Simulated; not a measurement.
Consider the formal exchange of groups at a B–Si bond: `BO[SiH2]B` + `C=CCC` → `BC(=C)CC` + `BO[SiH3]`.

Isolated molecules relaxed with PBE0-D4/def2-TZVP; ΔE leaves out vibrations. CBS: MP2 limit from def2 TZ/QZ plus the TZ coupled-cluster correction, frozen cores. DFT in def2-TZVPP. One conformer a species, not always the lowest.

`BO[SiH2]B`:

```xyz
10

B     0.125   -1.655   -1.395
O    -0.318   -0.457   -0.978
Si    0.349    0.701    0.017
B    -0.779    1.100    1.619
H     1.202   -2.059   -1.036
H    -0.579   -2.297   -2.123
H     1.704    0.248    0.452
H     0.508    1.934   -0.803
H    -0.410    1.949    2.378
H    -1.803    0.537    1.868
```

`C=CCC`:

Cartesian coordinates in Å:
```
C 0.590 1.903 0.023
C 0.765 0.589 0.038
C -0.144 -0.409 -0.598
C -0.722 -1.395 0.411
H -0.258 2.354 -0.484
H 1.284 2.576 0.512
H 1.628 0.179 0.562
H -0.951 0.114 -1.120
H 0.414 -0.966 -1.360
H 0.073 -1.931 0.936
H -1.324 -0.877 1.161
H -1.355 -2.137 -0.081
```

`BC(=C)CC`:

Cartesian coordinates in Å:
```
B 0.692 -0.455 -1.625
C -0.385 -0.289 -0.537
C -1.395 -1.172 -0.525
C -0.320 0.832 0.465
C 0.851 0.671 1.426
H 1.579 0.341 -1.755
H 0.635 -1.389 -2.371
H -2.218 -1.107 0.186
H -1.431 -1.990 -1.237
H -0.211 1.782 -0.070
H -1.257 0.893 1.028
H 0.751 -0.246 2.012
H 0.911 1.513 2.120
H 1.798 0.617 0.883
```

`BO[SiH3]`:

Cartesian coordinates in Å:
```
B 0.526 1.469 -0.089
O 0.007 0.359 -0.647
Si -0.415 -1.114 -0.015
H 0.765 1.495 1.091
H 0.737 2.411 -0.800
H -0.140 -1.143 1.444
H 0.379 -2.154 -0.711
H -1.860 -1.323 -0.272
```

```
        level  ΔE (kcal/mol)
          PBE           -9.4
MP2/CBS(def2)          -13.4
```

Question: What does CCSD(T)/CBS give? (Estimate.)

Answer: the program gave: -11.3 kcal/mol. The listed levels differ from it by 1.9, -2.1 kcal/mol.

Largest T1 diagnostic among the species: 0.013.

The D4 term adds −0.9 kcal/mol with B3LYP and −0.5 kcal/mol with PBE0; it sums over pairs of atoms, weighted by their polarisabilities, and B3LYP, whose exchange is more repulsive, gets the larger term.

B3LYP here is the variant with VWN-RPA as its local correlation; programs differ in this.

CCSD(T)/CBS has its own doubt, a few kJ/mol and more with outer-core shells, so smaller differences from it don't rank the levels.

Wall-clock times of runs on species here (8 to 14 atoms): PBE0-D4/def2-TZVPP single point (4 runs), 1 to 3.1 s each; PBE0-D4/def2-TZVP relaxation (4 runs), 10 to 35 s each; CCSD(T)/def2-TZVPP single point (4 runs), 11 s to 3.5 min each; PBE0-D4/def2-TZVP vibrational analysis (3 runs), 25 s to 2.2 min each. They ran on 2 to 4 threads of Arm Neoverse V1 or Arm Neoverse V2 (where recorded). Some hosts were shared, and the program was a development build.
